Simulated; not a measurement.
Abridged output of a molecular run:

```
Functional definition: HF
1572 factors; integrals over basis functions are off by at most 1.1e-3 eV
mean field evaluation 1: about -9455.1477 eV, gradient 3.7e1 eV
mean field evaluation 2: about -9455.3507 eV, gradient 3.7e1 eV
mean field evaluation 4: about -9459.0719 eV, gradient 4.1e0 eV
mean field evaluation 8: about -9459.1474 eV, gradient 4.0e-1 eV
mean field evaluation 16: about -9459.1490 eV, gradient 2.4e-6 eV
mean field -9459.14904811 eV, -347.6173158764 hartree, gradient 2.4e-6 eV, S^2 0.000000; 0 other end points of the search recorded, 0 dependent functions left out
7 core orbitals not correlated: weight in the atoms' cores, before any rotation towards them, 1.000 or more for the frozen orbitals, at most 0.000 for the correlated occupied ones
reference -9459.14904811 eV, -347.6173158764 hartree; 17, 17 occupied and 217, 217 virtual orbitals, 1572 factors
second order -23.89135631 eV of doubles, -0.00000000 eV of singles
cycle   1  -23.95099997 eV  change   -6.0e-2 eV  update   1.1e-1
cycle   2  -24.60974537 eV  change   -6.6e-1 eV  update   3.3e-2
cycle   3  -24.72359442 eV  change   -1.1e-1 eV  update   1.7e-2
cycle   4  -24.71242506 eV  change    1.1e-2 eV  update   4.3e-3
cycle   5  -24.71162763 eV  change    8.0e-4 eV  update   1.9e-3
cycle   6  -24.71202806 eV  change   -4.0e-4 eV  update   5.2e-4
cycle   7  -24.71187955 eV  change    1.5e-4 eV  update   2.2e-4
cycle   8  -24.71187165 eV  change    7.9e-6 eV  update   7.6e-5
cycle   9  -24.71190569 eV  change   -3.4e-5 eV  update   3.1e-5
perturbative correction -0.94634599 eV, -0.0347775736 hartree
Total energy: -9484.80729979 eV, -348.5602392338 hartree
```

Its atoms:

```xyz
11

N     0.5687    0.3294    2.1154
C    -0.0690    0.7497    1.1036
C     0.4946    0.6898   -0.2595
Sn   -0.2757   -1.0469   -1.3015
H     0.0126    0.4297    2.9624
H    -1.0877    1.1585    1.1742
H     0.2121    1.5603   -0.8542
H     1.5799    0.5898   -0.2276
H    -1.9812   -1.0436   -1.2002
H     0.3476   -2.4542   -0.5725
H     0.1981   -0.9626   -2.9402
```

(1) Which basis set was used?
A. def2-TZVPPD
B. def2-TZVPP
C. def2-QZVPP
D. cc-pV(Q+d)Z

(2) Write the keys of the input that set method, charge and spin (a neutral closed shell needs none for the last two).

## Answers

(1) B. It gives 241 functions.

(2) 
```yaml
correlation: {method: ccsd_t}
```

Wall time of a run on this molecule (11 atoms): CCSD(T)/def2-TZVPP single point, 2.7 min. It ran on 4 threads of Arm Neoverse V1. The host was shared, so the time is rough. The program was a development build.
